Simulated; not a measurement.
C2H4N, charge -1, singlet, at a GFN2-xTB geometry (a gas-phase anion, which may not be bound at this level); WB97M-V/6-31G* run with an electronic-structure code.

Input for the program:
Input:
```yaml
crystal:
  periodic: [false, false, false]
  atoms:
    - {symbol: C, position_ang: [-0.16079522, -0.43123962, 0.82496890]}
    - {symbol: N, position_ang: [-0.04690199, 0.84606507, 0.03823031]}
    - {symbol: C, position_ang: [-0.06119334, -0.43157791, -0.65959021]}
    - {symbol: H, position_ang: [0.89857707, 1.26186457, 0.00389369]}
    - {symbol: H, position_ang: [-0.96343833, -0.59326471, -1.26661453]}
    - {symbol: H, position_ang: [0.87775281, -0.71036885, 1.24431280]}
    - {symbol: H, position_ang: [0.84735364, -0.70378134, -1.24147629]}
basis:
  gaussian:
    orbitals: 6-31G*
hamiltonian:
  xc: {name: wB97M-V}
total_charge: -1
accuracy: high
```

It wrote (shortened):

```
Functional definition: wB97M-V
1262 factors; integrals over basis functions are off by at most 2.7e-9 eV
230 factors; integrals over basis functions are off by at most 2.4e-9 eV
mean field evaluation 1: about -3622.1931 eV, gradient 2.0e1 eV
mean field evaluation 2: about -3622.9410 eV, gradient 1.1e1 eV
mean field evaluation 4: about -3623.2330 eV, gradient 4.5e-1 eV
mean field evaluation 8: about -3623.2302 eV, gradient 2.4e-2 eV
mean field evaluation 16: about -3623.2302 eV, gradient 1.9e-5 eV
mean field -3623.23017367 eV, -133.1512529687 hartree, gradient 8.6e-8 eV, S^2 0.000000; 0 other end points of the search recorded, 0 dependent functions left out
reference -3623.23017629 eV, -133.1512530651 hartree; 12, 12 occupied and 41, 41 virtual orbitals, 1262 factors
Total energy: -3623.23017629 eV, -133.1512530651 hartree
```
